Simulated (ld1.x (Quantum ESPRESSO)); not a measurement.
## Transferability test, ultrasoft potential for Ir (Z = 77)

iridium (Ir), ultrasoft, made with ld1.x (Quantum ESPRESSO) 7.5 (BP86, scalar-relativistic). Core [Xe] 4f14, reference 5d7 6s2 6p0. Waves: 6s (bound): rcut 2.00, rcutus 2.60 bohr; 6s channel at 1.05 Ry: rcut 2.00, rcutus 2.60 bohr; 6p (bound, empty): rcut 3.10, rcutus 3.50 bohr; 6p channel at 0.75 Ry: rcut 3.10, rcutus 3.50 bohr; 5d (bound): rcut 1.60, rcutus 2.15 bohr; 5d channel at -0.1 Ry: rcut 1.60, rcutus 2.15 bohr. Local part: all-electron potential smoothed inside 3.50 bohr (lloc = -2). Core correction: Bessel-smoothed model core, default radius (core density twice the valence density). Augmentation charge: built from norm-conserving waves at rcut, not smoothed further.

Energies are relative to the spin-unpolarised reference configuration 5d7 6s2 6p0; without spin polarisation the order of configurations can differ from experiment.

```
valence configuration  charge  ΔE all-electron (eV)  error AE − PS (meV)
          5d7 6s1 6p0      +1                10.064                  -10
          5d7 6s0 6p0      +2                27.704                  -45
          5d6 6s0 6p0      +3                58.368                  -96
          5d8 6s1 6p0       0                -0.293                  -51
          5d6 6s2 6p1       0                 7.165                  -77
      5d7.5 6s1.5 6p0       0                -0.265                  -14
          5d5 6s0 6p0      +4               102.057                 -423
```

Cost: the calculation behind this took 1.6 s of wall time on one thread (processor not recorded).
